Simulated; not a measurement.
Born–Oppenheimer molecular dynamics of BClFH₄N (8 atoms, charge 0, multiplicity 1). It starts at the highest image of a converged band, a first-order saddle point between two minima.

Method: RKS PBE-D4/def2-SVP.

| Property | Result |
| --- | --- |
| ensemble | NVE (velocity Verlet) |
| time step | 0.5 fs |
| steps asked | 200 |
| starting velocities drawn for | 300 K |
| seed | 2469 |

First frame:

```xyz
8
Properties=species:S:1:pos:R:3
B -0.056 -0.441 -0.034
F -0.356 0.336 1.613
H 1.040 -0.016 -0.322
Cl -1.459 -0.010 -1.056
N -0.149 -1.759 0.681
H -0.950 -2.354 0.443
H 0.712 -2.310 0.749
H -0.352 -0.725 1.688
```

(1) What does the run give?

(2) What happens to the structure?

(3) How do temperature and energy run in time?

## Answers

(1) All steps were run.

- steps done: 200
- time covered: 100 fs
- mean temperature over the second half: 452 K
- spread of the potential energy over the second half: 7.2 meV per atom
- mean potential energy of the second half above the start: -14.7 meV per atom

The conserved energy stayed within 0.083 meV per atom of its start (net change 0.078 meV per atom), so the integration is sound. The kinetic energy rose, since the run started high on the potential surface and went downhill. It ends in pieces (BClH3N + FH), so much of that is their flight and rotation, not heat. A run of 0.1 ps of so small a system gives no equilibrium averages. The orbitals stay closed-shell, which can raise the energy where a bond breaks towards radicals; this wasn't checked here.

(2) Between its relaxed ends the band would form F2–H8 and break B1–F2, N5–H8. These pairs go: F2–H8 1.06 → 0.93 Å, B1–F2 1.85 → 3.63 Å, N5–H8 1.46 → 2.49 Å. In the last frame they stand as after the step (other bonds may differ from the relaxed reactants and products). It ends as BClH3N + FH. Pairs count as bonded within 1.25 times the sum of covalent radii (0.12 Å more for H–H). The details hang on the random start.

(3) 
| time (fs) | T (K) | potential energy less start (eV) | conserved less start (meV/atom) |
| --- | --- | --- | --- |
| 0 | 300 | 0.000 | 0.00 |
| 3 | 224 | 0.060 | 0.06 |
| 6 | 135 | 0.128 | 0.07 |
| 9 | 120 | 0.140 | 0.04 |
| 12 | 146 | 0.120 | 0.07 |
| 15 | 190 | 0.085 | 0.04 |
| 18 | 209 | 0.071 | 0.04 |
| 21 | 200 | 0.078 | 0.06 |
| 24 | 197 | 0.080 | 0.04 |
| 27 | 208 | 0.072 | 0.05 |
| 30 | 242 | 0.045 | 0.07 |
| 33 | 299 | 0.001 | 0.02 |
| 36 | 299 | 0.001 | 0.06 |
| 39 | 336 | -0.028 | 0.06 |
| 42 | 408 | -0.084 | 0.03 |
| 45 | 448 | -0.114 | 0.06 |
| 48 | 474 | -0.135 | 0.05 |
| 51 | 518 | -0.169 | 0.03 |
| 54 | 550 | -0.194 | 0.05 |
| 57 | 553 | -0.196 | 0.03 |
| 60 | 508 | -0.161 | 0.05 |
| 63 | 485 | -0.143 | 0.07 |
| 66 | 513 | -0.165 | 0.03 |
| 69 | 517 | -0.168 | 0.04 |
| 72 | 495 | -0.151 | 0.06 |
| 75 | 490 | -0.148 | 0.03 |
| 78 | 459 | -0.123 | 0.05 |
| 81 | 427 | -0.098 | 0.06 |
| 84 | 405 | -0.081 | 0.02 |
| 87 | 357 | -0.044 | 0.06 |
| 90 | 347 | -0.036 | 0.07 |
| 93 | 379 | -0.061 | 0.02 |
| 96 | 367 | -0.052 | 0.05 |
| 99 | 313 | -0.010 | 0.07 |

Time of the run: 6.4 min on 1 thread of Arm Neoverse V1 (shared host), peak memory 0.1 GiB.
